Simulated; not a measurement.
Reactions of `CC1[SiH2][SiH2]1`.

Computed with an electronic-structure code on PBE0-D4/def2-TZVP structures; ΔE is electronic, products minus reactants. CBS: MP2 limit from def2 TZ/QZ plus the TZ coupled-cluster correction, frozen cores. This one scheme is used for every species. Each species was taken in one conformer, which may not be the lowest.

Q: Order these by ΔE at CCSD(T)/CBS, lowest first. (Best estimate.)
A. `CC1[SiH2][SiH2]1` + `CNC=N` → `C/N=C/NC` + `C1[SiH2][SiH2]1`
B. `CC1[SiH2][SiH2]1` + NH₃ → `NC1[SiH2][SiH2]1` + CH₄
C. `CC1[SiH2][SiH2]1` + `NB1CO1` → `CC1OB1N` + `C1[SiH2][SiH2]1`

A: C (-5.5 kcal/mol), A (+1.9 kcal/mol), B (+9.8 kcal/mol).

Largest T1 diagnostic: 0.013, for `NB1CO1`.

Wall times of runs on species here: PBE0-D4/def2-TZVP vibrational analysis (7 runs), 1.7 s to 4.7 min each. They ran on 2 to 4 threads of various AMD EPYC, Arm Neoverse and Intel Xeon processors (where recorded). Some shared hosts; development build.
